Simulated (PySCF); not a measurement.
# Electronic structure of Rn⁺ (radon, charge +1) at the HSE06 level

Configuration: [Xe] 4f14 5d10 6s2 6p4 6d1, one real determinant (an excited configuration). Calculation: PySCF 2.14, in aug-cc-pwCVDZ-PP with ECP60MDF (6s5p4d1f, 48 functions); scalar relativity through the core potential.

```json
{"Total energy": "-287.8412 hartree", "One-electron energy": "-488.6264 hartree", "Hartree (Coulomb) energy": "221.1042 hartree", "Exchange-correlation energy": "-20.3190 hartree", "⟨S²⟩": "3.7518", "⟨L²⟩": "8.005", "Sum of ⟨r⟩": "34.03 bohr", "Sum of ⟨r²⟩": "63.59 bohr²", "Traceless quadrupole moment −½Σ⟨3z² − r²⟩ along its main axis": "1.10 e·bohr²"}
```

```json
{"shell": "5s α", "electrons": "1", "mean orbital energy (hartree)": "-7.99853", "spread (hartree)": "0", "rms radius, mean of both spins (bohr)": "0.826"}
{"shell": "5s β", "electrons": "1", "mean orbital energy (hartree)": "-7.98477", "spread (hartree)": "0", "rms radius, mean of both spins (bohr)": "0.826"}
{"shell": "5p α", "electrons": "3", "mean orbital energy (hartree)": "-5.36698", "spread (hartree)": "0.02242", "rms radius, mean of both spins (bohr)": "0.931"}
{"shell": "5p β", "electrons": "3", "mean orbital energy (hartree)": "-5.35502", "spread (hartree)": "0.01010", "rms radius, mean of both spins (bohr)": "0.931"}
{"shell": "5d α", "electrons": "5", "mean orbital energy (hartree)": "-2.22761", "spread (hartree)": "0.02593", "rms radius, mean of both spins (bohr)": "1.15"}
{"shell": "5d β", "electrons": "5", "mean orbital energy (hartree)": "-2.21265", "spread (hartree)": "0.01514", "rms radius, mean of both spins (bohr)": "1.15"}
{"shell": "6s α", "electrons": "1", "mean orbital energy (hartree)": "-1.29027", "spread (hartree)": "0", "rms radius, mean of both spins (bohr)": "1.94"}
{"shell": "6s β", "electrons": "1", "mean orbital energy (hartree)": "-1.20645", "spread (hartree)": "0", "rms radius, mean of both spins (bohr)": "1.94"}
{"shell": "6p α", "electrons": "3", "mean orbital energy (hartree)": "-0.70878", "spread (hartree)": "0.04125", "rms radius, mean of both spins (bohr)": "2.45"}
{"shell": "6p β", "electrons": "1", "mean orbital energy (hartree)": "-0.64826", "spread (hartree)": "0", "rms radius, mean of both spins (bohr)": "2.45"}
{"shell": "6d α", "electrons": "1", "mean orbital energy (hartree)": "-0.21123", "spread (hartree)": "0", "rms radius, mean of both spins (bohr)": "3.51"}
```

⟨L²⟩ = 8.00 against 12 for a pure F term, so this real determinant mixes terms. Energies and moments cover only the electrons outside the core potential. Spin-orbit coupling is strong in this species (close to jj coupling), so the high-spin LS determinant is a model state, not a physical level. The outer electron is Rydberg-like, and this basis confines it to a smaller radius and binds it less than a complete one would.
